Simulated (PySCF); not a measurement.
**Computed vibrations of [Nd(Cp)]+**

[Nd(Cp)]+ (singlet in the valence; each metal's 4f electrons, 4 of them, lie in its core potential, out of spins and levels). PySCF 2.14.0, RKS PBE0, Nd lcecp-0-SVP with ECP50, C def2-SVP, H def2-SVP; non-relativistic Hamiltonian with scalar-relativistic core potentials where named; density fitting; no spin-orbit coupling. Central differences of gradients.

```xyz
11

Nd    0.0000    0.0000   -0.7776
C     1.2067    0.0000    1.6919
C     0.3729    1.1476    1.6919
C    -0.9762    0.7093    1.6919
C    -0.9762   -0.7093    1.6919
C     0.3729   -1.1476    1.6919
H     2.2971    0.0000    1.7538
H     0.7098    2.1847    1.7538
H    -1.8584    1.3502    1.7538
H    -1.8584   -1.3502    1.7538
H     0.7098   -2.1847    1.7538
```

Run from Python with OMP_NUM_THREADS=2. Where DIIS fails, smearing, a level shift and second-order steps follow.
It took 78 s on 2 threads of Arm Neoverse V1 (shared host).

What are the harmonic wavenumbers and infrared intensities?

Modes are labelled in C5v; negative numbers are unstable modes, those under 60 cm⁻¹ near the noise; a finer grid moves soft modes by up to 10 cm⁻¹.
```json
{"cm⁻¹": "240", "km/mol": "0.1", "symmetry": "e1"}
{"cm⁻¹": "240", "km/mol": "0.1", "symmetry": "e1"}
{"cm⁻¹": "269", "km/mol": "19.5", "symmetry": "a1"}
{"cm⁻¹": "613", "km/mol": "0.0", "symmetry": "e2"}
{"cm⁻¹": "613", "km/mol": "0.0", "symmetry": "e2"}
{"cm⁻¹": "804", "km/mol": "158.4", "symmetry": "a1"}
{"cm⁻¹": "815", "km/mol": "4.9", "symmetry": "e1"}
{"cm⁻¹": "815", "km/mol": "4.9", "symmetry": "e1"}
{"cm⁻¹": "845", "km/mol": "0.0", "symmetry": "e2"}
{"cm⁻¹": "845", "km/mol": "0.0", "symmetry": "e2"}
{"cm⁻¹": "912", "km/mol": "0.0", "symmetry": "e2"}
{"cm⁻¹": "912", "km/mol": "0.0", "symmetry": "e2"}
{"cm⁻¹": "1032", "km/mol": "25.1", "symmetry": "e1"}
{"cm⁻¹": "1032", "km/mol": "25.1", "symmetry": "e1"}
{"cm⁻¹": "1072", "km/mol": "0.0", "symmetry": "e2"}
{"cm⁻¹": "1072", "km/mol": "0.0", "symmetry": "e2"}
{"cm⁻¹": "1161", "km/mol": "2.8", "symmetry": "a1"}
{"cm⁻¹": "1273", "km/mol": "0.0", "symmetry": "a2"}
{"cm⁻¹": "1432", "km/mol": "0.0", "symmetry": "e2"}
{"cm⁻¹": "1432", "km/mol": "0.0", "symmetry": "e2"}
{"cm⁻¹": "1481", "km/mol": "2.6", "symmetry": "e1"}
{"cm⁻¹": "1481", "km/mol": "2.6", "symmetry": "e1"}
{"cm⁻¹": "3229", "km/mol": "0.0", "symmetry": "e2"}
{"cm⁻¹": "3229", "km/mol": "0.0", "symmetry": "e2"}
{"cm⁻¹": "3244", "km/mol": "3.1", "symmetry": "e1"}
{"cm⁻¹": "3244", "km/mol": "3.1", "symmetry": "e1"}
{"cm⁻¹": "3255", "km/mol": "0.4", "symmetry": "a1"}
```

Is this a minimum?

Yes. Ideal gas at 298.15 K and 1 bar: S = 324.0 J/(mol K), Cp = 89.1 J/(mol K), H − H(0 K) = 16.2 kJ/mol (rigid rotor, harmonic modes, spin degeneracy alone, that of the 4f electrons in the core included).

An lcecp potential fixes the number of 4f electrons, so in runs with it no electron can move into or out of that shell; real Nd(II) is rare or takes another configuration.
